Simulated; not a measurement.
Question: All-electron atom: neutral livermorium in [Rn] 5f14 6d10 7s2 7p4 (a chosen configuration; the ground configuration is not known). All-electron calculation, scalar-relativistic Kohn-Sham, PBEsol, spin-polarised, spherical densities, finite nucleus; open shells are filled with parallel spins first (spin-orbit coupling, left out, can overturn this in heavy ions); Fermi nuclear charge, rms radius 6.12 fm (estimated from 0.836 A^(1/3) + 0.57 fm). Program: a radial shooting solver on a logarithmic mesh with Libxc functionals. Some entries of the table are withheld. Estimate them.

| orbital | occ. | eigenvalue (eV) | <r> (bohr) |
|---|---|---|---|
| 1s up | 1 | -211930.1 | 0.009135 |
| 1s down | 1 | -211930.1 | 0.009135 |
| 2s up | 1 | -43949.29 | 0.03843 |
| 2s down | 1 | -43949.28 | 0.03843 |
| 2p up | 3 | -32111.88 | 0.03966 |
| 2p down | 3 | -32111.87 | 0.03966 |
| 3s up | 1 | -11890.89 | 0.1009 |
| 3s down | 1 | -11890.88 | 0.1009 |
| 3p up | 3 | -8749.730 | 0.1118 |
| 3p down | 3 | -8749.719 | 0.1118 |
| 3d up | 5 | -6985.276 | 0.1037 |
| 3d down | 5 | -6985.267 | 0.1037 |
| 4s up | 1 | -3466.286 | 0.2151 |
| 4s down | 1 | -3466.273 | 0.2151 |
| 4p up | 3 | -2451.742 | 0.2447 |
| 4p down | 3 | -2451.728 | 0.2447 |
| 4d up | 5 | -1781.846 | 0.2531 |
| 4d down | 5 | -1781.832 | 0.2531 |
| 4f up | 7 | -1178.901 | 0.2393 |
| 4f down | 7 | -1178.887 | 0.2393 |
| 5s up | 1 | -938.6355 | 0.4216 |
| 5s down | 1 | -938.6100 | 0.4216 |
| 5p up | 3 | -597.3562 | 0.4928 |
| 5p down | 3 | -597.3319 | 0.4928 |
| 5d up | 5 | -349.7321 | 0.5530 |
| 5d down | 5 | -349.7017 | 0.5530 |
| 6s up | 1 | -191.0588 | 0.8410 |
| 6s down | 1 | -190.9934 | 0.8411 |
| 5f up | 7 | -125.7485 | 0.6401 |
| 5f down | 7 | -125.7077 | 0.6400 |
| 6p up | 3 | (1) | 1.050 |
| 6p down | 3 | (2) | 1.050 |
| 6d up | 5 | -26.4430 | 1.410 |
| 6d down | 5 | -26.2174 | 1.401 |
| 7s up | 1 | -21.7931 | 1.965 |
| 7s down | 1 | -21.0781 | 1.946 |
| 7p up | 3 | -5.6840 | 3.012 |
| 7p down | 1 | -4.5724 | 3.059 |

Answer: 
(1) 6p up eigenvalue (eV): -94.3843
(2) 6p down eigenvalue (eV): -94.3246

Time and hardware: the calculation behind this needed 0.5 s on one thread (processor not recorded).
